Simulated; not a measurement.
Valence configurations of the curium ion Cm+ (all share [Rn]). Method: Dirac Kohn-Sham, PBE, spin-unpolarised, spherical densities, finite nucleus; open shells fill j = l - 1/2 first; Fermi nuclear charge, rms radius 5.8153 fm; computed with a radial shooting solver on a logarithmic mesh with Libxc functionals. Energies are relative to 5f7 7s2; eigenvalues in eV.

| valence | E (eV) | e(5f5/2) | e(5f7/2) | e(6d3/2) | e(7p1/2) | e(7s1/2) |
|---|---|---|---|---|---|---|
| 5f8 7s1 | -1.138 | -9.803 | -8.510 | - | - | -9.112 |
| 5f7 7s2 | 0.000 | -14.864 | -13.472 | - | - | -10.474 |
| 5f8 6d1 | 1.100 | -8.626 | -7.340 | -6.213 | - | - |
| 5f7 6d1 7s1 | 1.520 | -13.334 | -11.951 | -8.121 | - | -9.782 |
| 5f7 7s1.5 7p0.5 | 1.859 | -15.384 | -13.990 | - | -7.039 | -10.774 |
| 5f7 6d2 | 3.310 | -11.960 | -10.584 | -7.238 | - | - |
| 5f7 6d1 7p1 | 5.072 | -14.361 | -12.974 | -8.905 | -6.802 | - |
| 5f6 6d1 7s2 | 5.655 | -18.743 | - | -10.291 | - | -11.066 |
| 5f6 7s2 7p1 | 9.238 | -21.505 | - | - | -8.143 | -12.352 |
| 5f6 6d1 7s1 7p1 | 9.630 | -19.743 | - | -11.058 | -7.625 | -11.637 |

NIST lists [Rn] 5f7 7s2 as the ground configuration; this level of theory puts 5f8 7s1 lower, by 1.138 eV. The energies are those of spherical spin-averaged densities, not of single terms.

Time and hardware: 10 timed runs behind this took 0.21 to 0.25 s of wall time each (median 0.23 s), on one thread (processor not recorded).
